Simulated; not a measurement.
Reactions of `CC[SiH2][SnH3]`.

Calculated with an electronic-structure code (gas phase, PBE0-D4/def2-TZVP geometries, no zero-point term in ΔE). CCSD(T)/CBS is the MP2 limit (def2-TZVPP, def2-QZVPP) plus CCSD(T) − MP2 in def2-TZVPP, frozen cores. This one scheme is used for every species. Elements past krypton have def2 core potentials. For Sn, Te outer-core shells are correlated without core-valence functions, which leaves a few kJ/mol of doubt a bond. Each species was taken in one conformer, which may not be the lowest.

```tsv
reaction	CCSD(T)/CBS(def2) (kJ/mol)
`CC[SiH2][SnH3]` + `O[SiH3]` → `CC[SiH2][SiH3]` + `[OH][SnH3]`	98
`CC[SiH2][SnH3]` + NH₃ → `N[SiH2][SnH3]` + `CC`	?
`CC[SiH2][SnH3]` + `[SiH3][TeH]` → `CC[Te][SiH3]` + `[SiH3][SnH3]`	24
`CC[SiH2][SnH3]` + NH₃ → `[NH2][SnH3]` + `CC[SiH3]`	42
`CC[SiH2][SnH3]` + `C=CC(C)Cl` → `Cl[SiH2][SnH3]` + `C=CC(C)CC`	-113
`CC[SiH2][SnH3]` + HCl → `ClC[SiH2][SnH3]` + CH₄	17
`CC[SiH2][SnH3]` + PH₃ → `CC[SiH2]P` + `[SnH4]`	?
`CC[SiH2][SnH3]` → `C[CH2][SnH3]` + `[SiH2]`	280
`CC[SiH2][SnH3]` + `C#CC=S` → `S=C[SiH2][SnH3]` + `C#CCC`	4
`CC[SiH2][SnH3]` + `OC(F)(F)F` → `FC(F)(F)[O][SnH3]` + `CC[SiH3]`	?
```

Question: Fill in the missing values. (Best estimate.)

Answer: Computed: `CC[SiH2][SnH3]` + NH₃ → `N[SiH2][SnH3]` + `CC`: -43.3 kJ/mol; `CC[SiH2][SnH3]` + PH₃ → `CC[SiH2]P` + `[SnH4]`: +10.8 kJ/mol; `CC[SiH2][SnH3]` + `OC(F)(F)F` → `FC(F)(F)[O][SnH3]` + `CC[SiH3]`: -12.8 kJ/mol.

Largest T1 diagnostic: 0.016, for `C#CC=S`.

Wall-clock times of runs on species here (2 to 18 atoms): PBE0-D4/def2-TZVPP single point (28 runs), 0.2 to 10 s each on 2 to 4 threads, plus one NVIDIA H100 GPU for 2 of the runs; PBE0-D4/def2-TZVP vibrational analysis (25 runs), 0.9 s to 5.2 min each on 2 to 4 threads. They ran on various AMD EPYC and Arm Neoverse processors (where recorded). Some hosts and some GPUs were shared, so the times are rough. The program was a development build.
